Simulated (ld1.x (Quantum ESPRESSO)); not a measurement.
Results of a calculation; reference values are marked as such.
## Pseudopotentials across the periodic table

Generated with ld1.x 7.5 (TM, RRKJ, ultrasoft, PAW), atompaw 4.2 or ONCVPSP 4.0.1. The cutoff is in Ry: for ld1.x and atompaw files where the sum of valence levels is converged to 10 mRy in a Bessel basis, for ONCV files where the hardest occupied wave has 1 mHa per electron of residual kinetic energy. The error is the largest all-electron minus pseudo excitation energy over each file’s own test configurations (ionisations up to +4, promotions, holes and added fractions of an electron), all of which were solved. The labels leave out finer settings (local radius, basis sizes, second energies), which also bear on the numbers. Spin-polarised tests are not counted. The rows are a selection from randomly drawn settings: files with unsolved tests, undetermined cutoffs or missed reference levels are left out.

A true bound ghost makes a file unfit for plane-wave use even where its test errors are small: the radial tests pick states by their node count and pass the ghost by.

```tsv
element	potential	cutoff (Ry)	largest error (meV)	bound ghosts
Be	TM, PBE, scalar-relativistic, rc 1.35/4.20/4.15 (spd), local smoothed, core correction yes, reference 2s1 2p0	10	+98	none
V	RRKJ, LDA (PZ), scalar-relativistic, rc 2.50/3.95/1.40 (spd), local s, core correction yes, reference 3d3 4s1.75 4p0.25	80	-364	none
Fe	TM, PBEsol, fully relativistic, rc 1.60/1.80/1.40 (spd), local p, core correction no, reference 3d5 4s0 4p0	120	-1386	none
Mo	TM, PBE, fully relativistic, rc 3.15/3.30/2.40 (spd), local p, core correction no, reference 4d5 5s1 5p0	35	-347	none
Hf	TM, PBE, scalar-relativistic, rc 2.60/4.20/3.00 (spd), local s, core correction no, reference 5d2 6s2 6p0	18	+302	none
Po	TM, PBEsol, scalar-relativistic, rc 1.80/1.38/1.15 (spd), local smoothed, core correction yes, reference 5d10 6s2 6p3	260	-318	s, p
```

(1) Fill in the row for Sn: TM semilocal, PBE, scalar-relativistic, rc 1.50/2.25/1.35 (spd), local p, core correction no, reference 4d10 5s2 5p2.

(2) Fill in the row for Tc: TM semilocal, PBE, scalar-relativistic, rc 1.95/1.30/2.35 (spd), local d, core correction no, reference 4p6 4d5 5s2 5p0.

## Answers

(1) cutoff 90 Ry, largest error -85 meV, bound ghosts: none.

(2) cutoff 90 Ry, largest error +175 meV, bound ghosts: none.

Run times: 8 timed runs behind this took 0.68 to 3.4 s of wall time each (median 1.8 s), on one thread (processor not recorded).
